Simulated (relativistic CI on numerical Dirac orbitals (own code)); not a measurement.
Calculated at this level of theory: Dirac-Coulomb-Breit CI, KLI orbitals optimised for each configuration, QED by a radiative potential, unscaled Slater integrals (own radial code, finite nucleus).

Configurations in the expansion (outside the closed core [Ar] 3d10): 4s²4p⁶4d⁶, 4s²4p⁶4d⁵4f, 4s²4p⁵4d⁷, 4s²4p⁵4d⁶4f, 4s4p⁶4d⁷, 4s4p⁶4d⁶4f, 4s²4p⁶4d⁵5s, 4s²4p⁶4d⁴4f5s, 4s²4p⁶4d⁵5d, 4s²4p⁶4d⁵6s, 4s4p⁶4d⁶5s, 4p⁶4d⁸, 4p⁵4d⁹, 4p⁵4d⁸4f, 4s²4p⁶4d⁴5s², 4s²4p⁶4d³4f5s², 4s²4p⁵4d⁴4f5s², 4s4p⁶4d⁴4f5s². Double excitations out of closed p, d and f shells are left out; levels of such configurations are missing from the list, as are those of other unlisted configurations, and high levels can miss mixing partners.

At this charge energies of transitions that change n are usually good to better than 1 %, and those within a shell (Δn = 0) to a few per cent.

Outline of the computed level scheme of Rg LXX. Lowest level of each configuration: 4s²4p⁶4d⁶ ³F4 at 0.000 eV; 4s²4p⁶4d⁵4f ³H°4 at 366.726 eV.

Some strong electric-dipole decays among the lowest 45 levels: 4s²4p⁶4d⁵4f ³G°5 → 4s²4p⁶4d⁶ ³F4 (7.1e+11 s⁻¹); 4s²4p⁶4d⁵4f ³F°3 → 4s²4p⁶4d⁶ ³P2 (4.8e+11 s⁻¹); 4s²4p⁶4d⁵4f ³D°1 → 4s²4p⁶4d⁶ ³P0 (3.7e+11 s⁻¹); 4s²4p⁶4d⁵4f ³D°2 → 4s²4p⁶4d⁶ ³P2 (2.3e+11 s⁻¹); 4s²4p⁶4d⁵4f ³D°1 → 4s²4p⁶4d⁶ ³P2 (1.6e+11 s⁻¹); 4s²4p⁶4d⁵4f ³F°4 → 4s²4p⁶4d⁶ ³F4 (1.4e+11 s⁻¹); 4s²4p⁶4d⁵4f ³F°3 → 4s²4p⁶4d⁶ ³F4 (5.3e+10 s⁻¹); 4s²4p⁶4d⁵4f ³H°4 → 4s²4p⁶4d⁶ ³F4 (1.9e+10 s⁻¹).

LS names give the leading component of a level, which can be under half, so a name can repeat, a term be missing and a line seem to break the LS rules.

The calculation behind this took 17 s of wall time on one thread of Intel Xeon Platinum 8259CL (Skylake/Cascade Lake). The host was shared, so the time is rough.
